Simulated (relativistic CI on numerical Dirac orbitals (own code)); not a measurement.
Ts³⁺: what numerical and physical settings do to a radial Dirac CI calculation

Reference input:

```
atom Ts  Z=117  charge=3  electrons=114
nucleus A=294  rms_radius_fm=6.1289
hamiltonian dirac-coulomb  breit=on  qed=on  c_scale=1
orbitals kli  potential=per-configuration
slater_scale 1
correlation none
mixing on
grid step=0.0125 r_max=80.9
scf mixing=0.4 start=green max_iterations=150 tolerance=2e-08 node_fill=0.05
configurations
  [Rn] 5f14 6d10 7s2 7p2
end
```

Computed lowest total energy -53328.77603 Ha, first excitation 80145.8 cm⁻¹, 13 SCF steps. Runs with settings changed; * marks those that are bad on purpose (the QED terms keep the true α when c is scaled):

```csv
Changed,Outcome,Lowest level,ΔE (Ha),First excitation (cm⁻¹),SCF steps,Message
"SCF mixing 0.7, QED terms off, end of the grid at 121.35 bohr",converged,7p2 3P_0,-66.5,80230.3,11,
node fill of the KLI weights 0,converged,7p2 3P_0,0.0392,79591.5,13,
"iteration limit 20, end of the grid at 242.7 bohr",converged,7p2 3P_0,-2.91e-11,80145.8,13,
start potential previous,converged,7p2 3P_0,-4.37e-11,80145.8,12,
speed of light × 0.05 *,not converged,,,,1,SCF of 1s2 2s2 2p6 3s2 3p6 3d10 4s2 4p6 4d10 4f14 5s2 5p6 5d10 5f14 6s2 6p6 6d10 7s2 7p2 stopped: an orbital could not be found
iteration limit 6 *,not converged,,,,6,SCF of 1s2 2s2 2p6 3s2 3p6 3d10 4s2 4p6 4d10 4f14 5s2 5p6 5d10 5f14 6s2 6p6 6d10 7s2 7p2 did not converge
```

With so few configurations and no correlation, terms lie too far apart (by 10 to 50 % near neutrality), their order can be wrong, and levels of other configurations are missing.
